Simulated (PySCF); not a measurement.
A species of formula C4H9NOSi2 has this rotational fingerprint, computed with CAM-B3LYP/def2-SVPD in PySCF (dipole) on a GFN2-xTB geometry, gas phase:

```
Rotational constants : A = 3521, B = 673.8, C = 572.9 MHz
Dipole components    : |μa| = 1.56 D, |μb| = 0.13 D, |μc| = 0.03 D
Inertial defect      : -11.53 u·Å²
κ                    : -0.93
```

Task: Which candidate fits, each taken in the one conformer that was computed?
A. `[SiH3:1][SiH2:2][CH2:3][c:4]1[n:5][cH:6][cH:7][o:8]1` with Si1–Si2–C3–C4 46°, Si2–C3–C4–N5 -44°
B. `[O:1]=[CH:2][NH:3][Si@@H:4]1[CH:5]=[CH:6][CH2:7][SiH2:8]1` with O1–C2–N3–Si4 -1°, C2–N3–Si4–C5 171°, N3–Si4–C5–C6 -126°, C5–C6–C7–Si8 9°, C6–C7–Si8–Si4 -11°, N3–Si4–Si8–C7 117°
C. `[SiH3:1][NH:2][c:3]1[cH:4][o:5][c:6]([SiH3:7])[cH:8]1` with Si1–N2–C3–C4 180°

Result: C. It is [SiH3]Nc1coc([SiH3])c1, a near-prolate asymmetric top. The candidates at the same level (rigid rotor, commonest isotopes):

```tsv
SMILES	A (MHz)	B (MHz)	C (MHz)	μa (D)	μb (D)	μc (D)	Δ (u·Å²)	point group	rotor
O=CN[Si@@H]1C=CC[SiH2]1	2702	1039	819.0	1.39	2.70	1.87	-56.42	C1	asymmetric top
[SiH3][SiH2]Cc1ncco1	2585	1027	780.6	2.02	0.63	0.01	-40.42	C1	asymmetric top
[SiH3]Nc1coc([SiH3])c1	3521	673.8	572.9	1.56	0.13	0.03	-11.53	–	near-prolate asymmetric top
```

`[SiH3][SiH2]Cc1ncco1` has B 52 % too high; `O=CN[Si@@H]1C=CC[SiH2]1` has B 54 % too high. No structure here is proved a minimum.

Time and hardware: 3 timed runs behind this (TDDFT CAM-B3LYP/def2-SVPD; inputs of 17 atoms) took 35 s to 2.3 min of wall time each, on one thread of AMD EPYC 9B45 or Arm Neoverse N1. The hosts were shared with other jobs.
